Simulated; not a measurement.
Results of a calculation; reference values are marked as such.
Orbital eigenvalues (eV) of the nobelium ion No+, [Rn] 5f14 7s1, at several levels of relativity; Dirac values are averaged over j with weights 2j + 1. Spin-unpolarised spherical Kohn-Sham, BLYP, point nucleus unless stated (finite: rms radius 5.8989 fm), a radial shooting solver on a logarithmic mesh with Libxc functionals. A level marked "c x" has the speed of light scaled by that factor.

shell  non-rel.  scalar-rel.  scalar-rel., finite nucleus  Dirac, finite nucleus  change of magnitude, last against first (%)
3d      -4817.6      -4814.2                      -4814.9                -4793.7                                        -0.50
4s      -1520.4      -2059.8                      -2052.8                -2041.7                                       +34.29
4p      -1366.8      -1527.1                      -1527.4                -1565.1                                       +14.51
4d      -1078.7      -1076.1                      -1076.3                -1071.3                                        -0.68
4f      -675.02      -625.79                      -625.96                -622.10                                        -7.84
5s      -332.56      -480.82                      -478.88                -476.08                                       +43.16
5p      -269.17      -309.16                      -309.25                -319.77                                       +18.80
5d      -156.13      -153.30                      -153.36                -152.58                                        -2.27
6s      -46.183      -70.916                      -70.542                -70.105                                       +51.80
6p      -29.313      -32.488                      -32.511                -34.483                                       +17.64
5f      -21.508      -12.601                      -12.633                -12.422                                       -42.25
7s      -7.9934      -9.8840                      -9.8546                -9.8681                                       +23.45

Run times: 4 timed runs behind this needed 0.13 to 0.2 s of wall time each, on one thread (processor not recorded).
